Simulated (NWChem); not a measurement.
System: C$_{3}$H$_{3}$NOSi; SMILES N#CC1=C[SiH2]O1

```xyz
9

N     -0.0785    -3.0035     0.0000
C     -0.0124    -1.8468     0.0000
C      0.1001    -0.4165     0.0000
C      1.2000     0.3759     0.0000
Si    -0.0392     1.7513     0.0000
O     -1.0519     0.3259     0.0000
H      2.2480     0.0900     0.0000
H     -0.2307     2.5668     1.2269
H     -0.2307     2.5668    -1.2269
```
Atoms are numbered in this order, from 1.

Computed with NWChem. The geometry was optimised at PBE0/def2-SVP. Total energies of different functionals are on different scales.

```json
[
 {"level": "PBE/def2-TZVP", "energy (Ha)": "-535.2222", "highest occupied level (eV)": "(withheld)", "orbital gap (eV)": "3.65", "dipole (D)": "(withheld)"},
 {"level": "B3LYP/def2-TZVP", "energy (Ha)": "-535.6771", "highest occupied level (eV)": "-7.45", "orbital gap (eV)": "5.32", "dipole (D)": "4.60"},
 {"level": "BLYP/def2-TZVP", "energy (Ha)": "-535.5971", "highest occupied level (eV)": "-6.33", "orbital gap (eV)": "3.65", "dipole (D)": "4.46"},
 {"level": "PBE0/def2-TZVP", "energy (Ha)": "-535.2490", "highest occupied level (eV)": "-7.69", "orbital gap (eV)": "5.75", "dipole (D)": "4.56"},
 {"level": "LDA (Slater exchange, VWN5)/def2-TZVP", "energy (Ha)": "-532.4783", "highest occupied level (eV)": "-6.70", "orbital gap (eV)": "3.63", "dipole (D)": "4.56"}
]
```

Fill in the missing entries.


- PBE/def2-TZVP, highest occupied level (eV): -6.49
- PBE/def2-TZVP, dipole (D): 4.40
